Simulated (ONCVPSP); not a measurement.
**Building the ONCV potential for polonium (Po) (LDA (Perdew-Wang 92), scalar-relativistic).**

ONCVPSP 4.0.1 input, shortened (lines: element, Z, core and valence counts, functional; n l f; lmax; l rc ep ncon nbas qcut; lloc lpopt rc5 dvloc0; l nproj debl; icmod fcfact rcfact), LDA (Perdew-Wang 92), scalar-relativistic:

```
  Po 84.00   13    2  -001012      upf
    1    0    2.00
    2    0    2.00
    2    1    6.00
    3    0    2.00
    3    1    6.00
    3    2   10.00
    4    0    2.00
    4    1    6.00
    4    2   10.00
    4    3   14.00
    5    0    2.00
    5    1    6.00
    5    2   10.00
    6    0    2.00
    6    1    2.00
    2
    0    1.45    0.00    4    8    5.20
    1    1.70    0.00    4    8    4.80
    2    1.40    0.05    3    6    6.10
    4    5    1.00    3.00
    0    2    2.90
    1    1    3.90
    2    2    1.70
    2    0.35    0.90
```

All-electron outer shells of the reference configuration (LDA (PZ), scalar-relativistic, ld1.x):

```csv
shell,level (eV),outermost node (bohr),outermost maximum (bohr)
5p,-124.69,0.47,0.83
5d,-51.63,0.50,0.99
6s,-34.35,0.95,1.77
6p,-21.48,1.10,2.16
```

Problem. Does the generator finish with these settings?

Solution. No. ONCVPSP 4.0.1 stopped with "optimize: ERROR ps0norm > uunorm, code will stop": the continuity conditions at rc already need more norm inside rc than the all-electron wave has, so norm conservation cannot be met. It happened in the s channel.

The ONCVPSP run behind this lasted 0.26 s of wall time on one thread (processor not recorded).
